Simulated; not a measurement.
Program: an electronic-structure code.

The input (input.yaml):

```yaml
crystal:
  lattice:
    - [8.1, 0.0, 0.0]
    - [0.0, 8.1, 0.0]
    - [0.0, 0.0, 8.1]
  atoms:
    - { symbol: Al, position: [0.50354511, 0.00355359, -0.00042193] }
    - { symbol: Al, position: [0.74569219, 0.24565022, -0.00032574] }
    - { symbol: Al, position: [0.74825221, 0.00128054, 0.25129561] }
    - { symbol: Al, position: [0.00129061, -0.00067583, -0.00126227] }
    - { symbol: Al, position: [0.24850792, 0.25026858, -0.0012909] }
    - { symbol: Al, position: [0.4993312, 0.50131976, -0.00126287] }
    - { symbol: Al, position: [0.7502771, 0.74848759, -0.00127774] }
    - { symbol: Al, position: [0.24944421, 0.00361589, 0.25362899] }
    - { symbol: Al, position: [0.50128056, 0.24822092, 0.25129697] }
    - { symbol: Al, position: [0.74561175, 0.5004056, 0.25387499] }
    - { symbol: Al, position: [0.50124459, 0.00124613, 0.49853198] }
    - { symbol: Al, position: [0.74829721, 0.2482665, 0.49854613] }
    - { symbol: Al, position: [0.74576949, 0.00370994, 0.75024023] }
    - { symbol: Al, position: [-0.00973754, 0.49033337, 0.00996791] }
    - { symbol: Al, position: [0.25897005, 0.75887805, 0.00942747] }
    - { symbol: Al, position: [0.00037829, 0.24557808, 0.2538678] }
    - { symbol: Al, position: [0.24855871, 0.50129779, 0.24934462] }
    - { symbol: Al, position: [0.50361784, 0.74941691, 0.25363916] }
    - { symbol: Al, position: [0.0004141, 0.00369973, 0.49606105] }
    - { symbol: Al, position: [0.24950758, 0.24572803, 0.49605373] }
    - { symbol: Al, position: [0.50370859, 0.50043886, 0.49604313] }
    - { symbol: Al, position: [0.74576938, 0.74947697, 0.49605361] }
    - { symbol: Al, position: [0.2485949, -0.00067306, 0.75105219] }
    - { symbol: Al, position: [0.50371187, 0.24571739, 0.75023745] }
    - { symbol: Al, position: [0.75033535, 0.50156282, 0.75134224] }
    - { symbol: Al, position: [0.00126278, 0.74853, 0.24934511] }
    - { symbol: Al, position: [0.00149428, 0.5015242, 0.50045646] }
    - { symbol: Al, position: [0.24861656, 0.74858222, 0.50038441] }
    - { symbol: Al, position: [0.00154105, 0.25032477, 0.75134957] }
    - { symbol: Al, position: [0.25931624, 0.49052753, 0.74021166] }
    - { symbol: Al, position: [0.49933422, 0.74856656, 0.75104722] }
    - { symbol: Al, position: [-0.00952787, 0.75920875, 0.74022719] }
    - { symbol: H, position: [0.12449673, 0.62446811, 0.87487219] }
basis:
  ecutwfc: 420.0
kpoints:
  mp_grid: { grid: [2, 2, 2] }
hamiltonian:
  xc: pbe
  pseudopotentials: { kind: paw, paw: { folder: soft_1 } }
scf:
  occupations: { method: gaussian, width: 0.05 }
  lower_state_search: "off"
  max_iter: 2
neb:
  images: 3
  f_tol: 0.05
  max_iterations: 8
  order_check: false
  max_displacement: 0.5
  optimiser: fire
  final_atoms:
    - { symbol: Al, position: [0.50414899, -0.00414899, 0.00299686] }
    - { symbol: Al, position: [0.75043069, 0.25216239, 0.00167017] }
    - { symbol: Al, position: [0.74865228, -0.00154996, 0.24834139] }
    - { symbol: Al, position: [0.00237432, 0.00019913, 0.00166646] }
    - { symbol: Al, position: [0.25802845, 0.24197155, 0.01213994] }
    - { symbol: Al, position: [0.49980087, 0.49762568, 0.00166646] }
    - { symbol: Al, position: [0.7460303, 0.7539697, 0.00298134] }
    - { symbol: Al, position: [0.24902784, -0.00475395, 0.25169424] }
    - { symbol: Al, position: [0.50475395, 0.25097216, 0.25169424] }
    - { symbol: Al, position: [0.74543587, 0.4988171, 0.25170737] }
    - { symbol: Al, position: [0.501553, -0.001553, 0.50164989] }
    - { symbol: Al, position: [0.74543436, 0.25098149, 0.49829516] }
    - { symbol: Al, position: [0.74603824, -0.00416105, 0.74701328] }
    - { symbol: Al, position: [-0.00784406, 0.50784406, 0.01214451] }
    - { symbol: Al, position: [0.24783761, 0.74956931, 0.00167017] }
    - { symbol: Al, position: [0.00215355, 0.25194504, 0.24824399] }
    - { symbol: Al, position: [0.24805496, 0.49784645, 0.24824399] }
    - { symbol: Al, position: [0.50154996, 0.75134772, 0.24834139] }
    - { symbol: Al, position: [0.00117248, -0.00475315, 0.49830444] }
    - { symbol: Al, position: [0.24805743, 0.25194257, 0.50176251] }
    - { symbol: Al, position: [0.50475315, 0.49882752, 0.49830444] }
    - { symbol: Al, position: [0.74865761, 0.75134239, 0.50166379] }
    - { symbol: Al, position: [0.24783558, 0.00020825, 0.74833022] }
    - { symbol: Al, position: [0.49979175, 0.25216442, 0.74833022] }
    - { symbol: Al, position: [0.75042437, 0.49762936, 0.74833918] }
    - { symbol: Al, position: [0.0011829, 0.75456413, 0.25170737] }
    - { symbol: Al, position: [0.0021588, 0.4978412, 0.50175119] }
    - { symbol: Al, position: [0.24901851, 0.75456564, 0.49829516] }
    - { symbol: Al, position: [-0.00784588, 0.24196553, 0.73786244] }
    - { symbol: Al, position: [0.25803447, 0.50784588, 0.73786244] }
    - { symbol: Al, position: [0.50416105, 0.75396176, 0.74701328] }
    - { symbol: Al, position: [0.00237064, 0.74957563, 0.74833918] }
    - { symbol: H, position: [0.12519546, 0.37480454, 0.87499703] }
```

Command:

```bash
$ dft run input.yaml --threads 2 --pin off --max-ram 5120MiB --backend cpu --events-out ev --progress --plain --runs-dir out
```

Question: Does this input run?

Answer: The run did not converge.

```
[...]
Error: did not converge after 2 iterations: dr2 = 1.47e0 (threshold 1.00e-7), under the density mixer `msr1`, which `scf.mixing.algorithm: auto` chose by the deck's other keys (type `scf.mixing.algorithm: msr1` to keep it); raise `scf.max_iter`, which need not help a stalled SCF, or adjust the mixing (`scf.mixing`) or, under a smearing, its width (`scf.occupations.width`, in either direction: another width is another result); this run sums exchange and correlation on more points than the dense …
```

Cost: the run behind this (33 atoms in its input, 2 SCF iterations) lasted 5.3 s of wall time on 2 threads of Arm Neoverse V1, with a peak memory of 0.94 GiB. The host was shared, and the program was a development build.
